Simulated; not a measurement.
Species: 2,3,3,3-tetrafluoropropene, C3H2F4, net charge 0, singlet state. 
Coordinates optimised at B3LYP-D3(BJ)/def2-TZVP:
SMILES: C=C(C(F)(F)F)F
```xyz
9

C      1.8358     0.7748    -0.3567
C      0.8867    -0.1272    -0.2203
F      1.1013    -1.4392    -0.3963
C     -0.5516     0.1397     0.1428
F     -0.7729     1.4505     0.3203
F     -0.8889    -0.4962     1.2785
F     -1.3818    -0.2951    -0.8212
H      1.6153     1.8191    -0.2050
H      2.8402     0.4775    -0.6210
```

Basis-set convergence of Hartree-Fock and CCSD correlation energies (hartree) with the program. Valence correlation only, unless marked. No spin-orbit coupling. Non-relativistic.

| basis | functions | E(HF) | E(corr, CCSD) |
|---|---|---|---|
| aug-cc-pVDZ | 179 | -512.56458 | -1.23516 |
| aug-cc-pVTZ | 368 | -512.70422 | -1.51213 |
| aug-cc-pVQZ | 652 | -512.73869 | -1.60784 |

Extrapolating the two largest sets (X = 3 and 4) as X^-3: E(corr) = (64·(-1.60784) - 27·(-1.51213))/37 = -1.6777 Eh, an estimate of the basis-set limit. The largest set recovers 95.8 % of it, the smallest 73.6 %.
